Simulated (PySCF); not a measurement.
Ranking problems on computed properties.

Species are written as SMILES; each is one conformer at its optimised geometry, gas phase, non-relativistic unless stated; the electronic structure was computed with PySCF and density fitting.

Dipoles, sizes and rotational constants follow the conformer. The torsions of the flexible species, by atom-mapped SMILES:
- `[SiH3:1][NH:2][Si@@H:3]1[CH:4]=[CH:5][C:6]([O:7][SiH3:8])=[CH:9]1`: Si1–N2–Si3–C4 -87°, C5–C6–O7–Si8 180°
- `[CH3:1][CH2:2][Si@@H:3]([Cl:4])[S:5][CH2:6][CH2:7][SiH3:8]`: C1–C2–Si3–Cl4 65°, C2–Si3–S5–C6 -156°, Si3–S5–C6–C7 -68°, S5–C6–C7–Si8 -178°
- `[CH3:1][SiH2:2][O:3][Si@@H:4]([CH3:5])[CH2:6][SiH3:7]`: C1–Si2–O3–Si4 -60°, Si2–O3–Si4–C5 -76°, O3–Si4–C6–Si7 180°
- `[H]/[N:5]=[CH:4]\[C:3](=[CH:2]\[CH3:1])[O:6][SiH2:7][O:8][CH3:9]`: C2–C3–C4–N5 176°, C2–C3–O6–Si7 -105°, C3–O6–Si7–O8 -90°, O6–Si7–O8–C9 -172°
- `[H]/[N:4]=[CH:3]/[C:2](=[CH2:1])[O:5][Si@@H:6]([CH3:7])[O:8][CH3:9]`: C1–C2–C3–N4 -179°, C1–C2–O5–Si6 -175°, C2–O5–Si6–C7 66°, O5–Si6–O8–C9 53°
- `[CH3:1][O:2]/[C:3](=[CH:4]\[SiH3:5])[CH2:6][C:7]([NH2:8])=[O:9]`: C1–O2–C3–C4 175°, O2–C3–C6–C7 -74°, C3–C6–C7–N8 -53°, H–N8–C7–C6 8°, H–N8–C7–C6 177°
- `[CH2:1]=[C:2](/[CH:3]=[N:4]\[CH3:5])[O:6][SiH2:7][O:8][CH3:9]`: C1–C2–C3–N4 41°, C1–C2–O6–Si7 -163°, C2–O6–Si7–O8 -62°, O6–Si7–O8–C9 -176°

The conformers of `C=C[SiH2]O[Si@@H]1C=C[SiH2]N1`, `CC(=O)N[Si@@H]1NC[Si@H](O)N1` and `C[C@H](N)C[SiH2][SiH2][SiH2]F` aren't listed.

Question: Rank by HOMO–LUMO gap, lowest first (PBE0/pcSseg-1 at GFN2-xTB geometries).
A. `[SiH3]N[Si@@H]1C=CC(O[SiH3])=C1`
B. `[H]/N=C\C(=C\C)O[SiH2]OC`
C. `C([SiH3])CS[Si@H](Cl)CC`
D. `C[SiH2]O[Si@@H](C)C[SiH3]`

Answer: A (5.03 eV), B (6.07 eV), C (6.87 eV), D (8.76 eV).

Question: Rank by smallest rotational constant, lowest first (GFN2-xTB).
A. `[H]/N=C\C(=C\C)O[SiH2]OC`
B. `[H]/N=C/C(=C)O[Si@@H](C)OC`
C. `CC[Si@@H](Cl)SCC[SiH3]`
D. `C/[C]=C\Cl` [radical]
E. `[SiH2](C)O[Si@H](C[SiH3])C`

Answer: C (0.398 GHz), E (0.563 GHz), A (0.646 GHz), B (0.764 GHz), D (2.669 GHz).

Question: Rank by HOMO energy, lowest first (PBE0/pcSseg-1 at GFN2-xTB geometries).
A. `C[SiH2]O[Si@@H](C)C[SiH3]`
B. `C=C[SiH2]O[Si@@H]1C=C[SiH2]N1`
C. `CO/C(=C\[SiH3])CC(N)=O`
D. `CC(=O)N[Si@@H]1NC[Si@H](O)N1`
E. `C=C(/C=N\C)O[SiH2]OC`
F. `C[C@H](N)C[SiH2][SiH2][SiH2]F`

Answer: A (-8.04 eV), B (-7.43 eV), F (-7.19 eV), E (-6.87 eV), C (-6.76 eV), D (-6.60 eV).

Question: By how much do the two ends of that ranking differ?

Answer: By 1.44 eV, between `CC(=O)N[Si@@H]1NC[Si@H](O)N1` and `C[SiH2]O[Si@@H](C)C[SiH3]`.

Question: Rank by dipole moment, highest first (PBE0/pcSseg-1 at GFN2-xTB geometries).
A. `C(C)[Si@H](SCC[SiH3])Cl`
B. `C=C(/C=N\C)O[SiH2]OC`
C. `[H]/N=C\C(=C\C)O[SiH2]OC`
D. `[H]/N=C/C(=C)O[Si@@H](C)OC`
E. `C[SiH2]O[Si@@H](C)C[SiH3]`

Answer: C (3.26 D), D (3.01 D), B (1.50 D), E (1.10 D), A (0.83 D).

Question: By how much do the two ends of that ranking differ?

Answer: By 2.43 D, between `[H]/N=C\C(=C\C)O[SiH2]OC` and `CC[Si@@H](Cl)SCC[SiH3]`.

Cost: 11 timed runs behind this (inputs of 8 to 22 atoms) took 15 s to 1.7 min of wall time each (median 81 s), on one thread of various Arm Neoverse and Intel Xeon processors. The hosts were shared with other jobs.
